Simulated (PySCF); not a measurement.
CH4AlClOSe, SMILES C[O][Al]([Cl])[SeH].

The structure is a stationary point at ωB97X-D3(BJ)/def2-SVP. The structure was generated by enumeration; whether it is a known compound was not checked. The values are those of a single conformer.

Vertical ionisation energy (IE) and electron affinity (EA) in eV. Rows of orbital energies are one-electron estimates. Where ΔSCF, EOM or ADC give a negative EA the extra electron is unbound and the value depends on the basis.

| level | IE | EA |
|---|---|---|
| −ε(HOMO), −ε(LUMO), CAM-B3LYP/def2-TZVP (PySCF) | 8.78 | -0.23 |
| −ε(HOMO), −ε(LUMO), PBE/def2-TZVP (PySCF) | ? | ? |

### Question
What belongs in the gaps? (An estimate is asked for; the answer gives what the named calculation found.)

### Answer

- −ε(HOMO), −ε(LUMO), PBE/def2-TZVP (PySCF), IE: 6.36
- −ε(HOMO), −ε(LUMO), PBE/def2-TZVP (PySCF), EA: 1.55
